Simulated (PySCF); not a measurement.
Several compounds and their computed core spectra got separated.

Theory: delta-SCF UKS SCAN, pcX-2 on the ionised atom, pcseg-1 elsewhere, spin-free X2C in PySCF. Geometries: PBE0-D3(BJ)/def2-SVP; isolated species, one conformer each.

Line lists (1s up to Mg, 2p3/2 beyond, nothing for Ge; areas count atoms within a level, one atom standing for each set equivalent by bonding):
1. C 1s: 290.51 (area 1), 293.15 (area 1) eV; O 1s: 538.32 eV; Si 2p3/2: 106.84 eV
2. C 1s: 290.01 (area 1), 290.57 (area 1), 291.03 (area 1), 291.65 (area 1), 298.07 (area 1) eV; F 1s: 693.82 eV
3. C 1s: 289.92 (area 1), 290.10 (area 1), 290.21 (area 1), 290.90 (area 1), 291.13 (area 1), 292.99 (area 1) eV; F 1s: 692.92 eV

Structures:
A. `C[SiH2]C=O`
B. `C=CC(=C)C(=C)F`
C. `C=C([CH2][GeH3])CC(F)(F)F`

Match each list to its structure.

- 1 = A: no other candidate has this set of levels. C 1s: 290.51 Si-methyl carbon, 293.15 carbonyl carbon; O 1s: 538.32 carbonyl oxygen; Si 2p3/2: 106.84 SiH2 silicon.
- 2 = C: no other candidate has these counts of sites. C 1s: 290.01 terminal =CH2 carbon, 290.57 sp3 carbon bound to germanium, 291.03 fully substituted alkene carbon, 291.65 allylic carbon, 298.07 CF3 carbon; F 1s: 693.82 fluorine of a CF3 group (×3).
- 3 = B: no other candidate has these counts of sites. C 1s: 289.92 terminal =CH2 carbon, 290.10 terminal =CH2 carbon, 290.21 terminal =CH2 carbon, 290.90 alkene CH carbon, 291.13 fully substituted alkene carbon, 292.99 vinylic C–F carbon; F 1s: 692.92 vinyl fluorine.

Spin–orbit and ligand-field terms were added within each 2p shell after the spin-free SCF. 5 of these hole states are spin-contaminated (⟨S²⟩ up to 0.99, against 0.75; counted from 0.85) and less certain.

Timing: 3 timed runs behind this (inputs of 10 to 18 atoms) needed 21 s to 2.4 min of wall time each, on one thread of Arm Neoverse V1 (where recorded). Some hosts were shared with other jobs.
